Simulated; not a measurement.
A set of 12 reactions (group exchange), with CCSD(T)/CBS values in kJ/mol:

```csv
reaction,ΔE
`B[SiH2]C(B)F` + `F[SiH3]` → `B[SiH2]F` + `BC(F)[SiH3]`,6.0
`C[O][Ge]([OH])([Cl])[Cl]` + `C#CC` → `[OH][GeH]([Cl])[Cl]` + `CC#COC`,134.5
`O=COC=S` + `F[SiH3]` → `F[SiH2]C=S` + `O=CO`,-51.2
`C[Te][AsH]O` + `CC=N` → `C[Te]C(C)=N` + `O[AsH2]`,83.1
`[SiH3]S[SiH2]S` + `[CH3][GaH2]` → `[CH3][GaH][SiH2]S` + `[SiH3]S`,50.9
`CO[SiH2]BO` + `N#COCF` → `N#COBO` + `CO[SiH2]CF`,-183.7
`C[O][AlH][SeH]` + `C[SiH](F)Cl` → `C[Si](F)(Cl)[SeH]` + `C[O][AlH2]`,62.5
`Cl[SiH2][O][GeH3]` + `CCC#CF` → `FC#[C][GeH3]` + `CCO[SiH2]Cl`,72.8
`[Cl][SnH]([Cl])[Cl]` + `C/C(Br)=C\F` → `[Cl][SnH]([Cl])[Br]` + `C/C(Cl)=C/F`,-9.0
`B/C=C/[SiH3]` + `C[SiH](Cl)Cl` → `[SiH3]C[SiH](Cl)Cl` + `BC=C`,-7.4
`C[Si](S)(Cl)C=O` + CH₄ → `C[Si](C)(S)Cl` + `C=O`,-16.6
`[CH3][In]([Cl])[SeH]` + `C[SiH2]F` → `C[SiH](F)[SeH]` + `[CH3][InH][Cl]`,49.6
```

Isolated molecules relaxed with PBE0-D4/def2-TZVP; ΔE leaves out vibrations. CCSD(T)/CBS is the MP2 limit (def2-TZVPP, def2-QZVPP) plus CCSD(T) − MP2 in def2-TZVPP, frozen cores. This one scheme is used for every species. Double bonds are as drawn, so ΔE can hold a change between cis and trans. DFT in def2-TZVPP. B3LYP here is the variant with VWN-RPA as its local correlation; programs differ in this. def2 core potentials past Kr. For As, Br, Ga, Ge, In, Se, Sn, Te outer-core shells are correlated without core-valence functions, which leaves a few kJ/mol of doubt a bond. Scalar relativity is left out up to krypton. One conformer a species, not always the lowest. Close contacts that the SMILES don't draw, and that count in the energies: F···B 1.87 Å in `B[SiH2]C(B)F`; S···Ga 2.84 Å in `[CH3][GaH][SiH2]S`.

**Question.** Give the mean, mean absolute and largest difference (level minus CCSD(T)/CBS, kJ/mol) for: PBE-D4, r2SCAN-D4, PBE0-D4, B3LYP-D4, ωB97X-V, ωB97M-V, B2PLYP, HF/def2-TZVPP, MP2/def2-TZVPP, SCS-MP2/def2-TZVPP, CCSD/def2-TZVPP, HF/def2-QZVPP, SCS-MP2/def2-QZVPP, MP2/CBS(def2). (Best estimate.)

**Answer.** Computed: 
```
             level  mean  mean absolute  largest
            PBE-D4  -0.9            9.2    -28.0
         r2SCAN-D4   0.1            4.8    -13.9
           PBE0-D4  -1.2            5.6    -23.3
          B3LYP-D4   0.0            4.2    -15.6
           ωB97X-V  -0.1            4.0    -13.1
           ωB97M-V  -0.5            3.6    -10.5
            B2PLYP   0.8            3.3    -10.9
     HF/def2-TZVPP   0.3           11.5    -40.1
    MP2/def2-TZVPP   1.2            3.4      6.1
SCS-MP2/def2-TZVPP   1.2            2.9      6.1
   CCSD/def2-TZVPP  -0.3            2.2     -6.3
     HF/def2-QZVPP   0.4           11.8    -40.4
SCS-MP2/def2-QZVPP   1.1            3.1      9.1
     MP2/CBS(def2)   0.9            3.3      9.0
```

The largest T1 diagnostic in the set is 0.018, for `O=COC=S` (customary mark 0.02).

CCSD(T)/CBS is a level of theory with its own doubt, and the functionals carry their triple-zeta basis error, so these figures describe this set and don't rank the functionals.

Wall-clock times of runs on species here (4 to 12 atoms): PBE-D4/def2-TZVPP single point (47 runs), 0.3 to 15 s each on 2 to 4 threads, plus one NVIDIA H100 GPU for one of the runs; B3LYP-D4/def2-TZVPP single point (47 runs), 0.4 to 29 s each on 2 to 4 threads, plus one NVIDIA H100 GPU for one of the runs; wB97X-V/def2-TZVPP single point (47 runs), 0.75 to 36 s each on 2 to 4 threads, plus one NVIDIA H100 GPU for one of the runs; MP2/def2-QZVPP single point (39 runs), 4.7 s to 2.2 min each on 2 to 4 threads, plus one NVIDIA H100 GPU for 2 of the runs; PBE0-D4/def2-TZVP relaxation (47 runs), 0.85 s to 5.7 min each on 2 to 4 threads, plus one NVIDIA H100 GPU for 3 of the runs; PBE0-D4/def2-TZVP vibrational analysis (35 runs), 1.7 s to 7.6 min each on 2 to 4 threads, plus one NVIDIA H100 GPU for one of the runs. They ran on various AMD EPYC, Arm Neoverse and Intel Xeon processors (where recorded). Some hosts and some GPUs were shared, and the program was a development build.
